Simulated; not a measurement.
All-electron atom: In IV in [Kr] 4d10. All-electron calculation, scalar-relativistic Kohn-Sham, BLYP, spin-unpolarised, spherical densities, finite nucleus; Fermi nuclear charge, rms radius 4.6156 fm. Program: a radial shooting solver on a logarithmic mesh with Libxc functionals.

X-ray form factor f0, the Fourier transform of the density (f0(0) = 46):

sin(theta)/lambda (1/angstrom)  f0 (electrons)
0.05                                    45.532
0.1                                     44.193
0.15                                    42.161
0.2                                     39.670
0.25                                    36.965
0.3                                     34.250
0.4                                     29.320
0.5                                     25.422
0.6                                     22.528
0.8                                     18.716
1                                       16.032
1.25                                    13.081
1.5                                     10.501
2                                        7.101

Cost: the run behind this took 0.15 s of wall time on one thread (processor not recorded).
